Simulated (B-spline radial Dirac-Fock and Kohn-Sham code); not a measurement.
Auger decay of the L2 hole in Ra⁷⁺

System: the Ra⁷⁺ ion, [Xe] 4f14 5d10 6s2 6p1.

Model: a relativistic independent-particle model: LDA orbitals of the hole state, radiative multipoles to third order, Auger rates from the Coulomb interaction with a continuum orbital, Dirac-Fock energies. Program: a B-spline atomic structure program. Kinetic energies are configuration averages from the vacuum level; the two-hole energies are estimated from single-hole states.

| transition | kinetic energy (eV) | width (meV) | share (%) |
| --- | --- | --- | --- |
| L2-L3N2 | 1824.5 | 235 | 6.1 |
| L2-L3N3 | 2009.9 | 55.6 | 1.4 |
| L2-L3N4 | 2251.9 | 274 | 7.1 |
| L2-L3N5 | 2287.8 | 69.9 | 1.8 |
| L2-M1M2 | 8991.3 | 129 | 3.3 |
| L2-M2M2 | 9310.3 | 126 | 3.2 |
| L2-M2M3 | 10022.7 | 329 | 8.5 |
| L2-M2M4 | 10564.2 | 154 | 4.0 |
| L2-M2M5 | 10697.6 | 233 | 6.0 |
| L2-M3M4 | 11259.0 | 188 | 4.9 |
| L2-M4M4 | 11790.1 | 141 | 3.6 |
| L2-M4M5 | 11932.6 | 575 | 14.8 |
| L2-M2N3 | 12968.7 | 81.0 | 2.1 |
| L2-M3N2 | 13484.5 | 55.0 | 1.4 |
| L2-M4N5 | 14484.8 | 123 | 3.2 |
| L2-M5N4 | 14593.3 | 90.8 | 2.3 |

The listed channels hold 74 % of the non-radiative rate. Summed by principal shells, of 3.88 eV in all: LMM 50.5 %, LMN 21.3 %, LLN 17.8 %, LMO 3.9 %, LLO 3.3 %, LNN 2.1 %.

Values without a named source are computed, but for edge energies of neutral atoms, which are taken from tables.
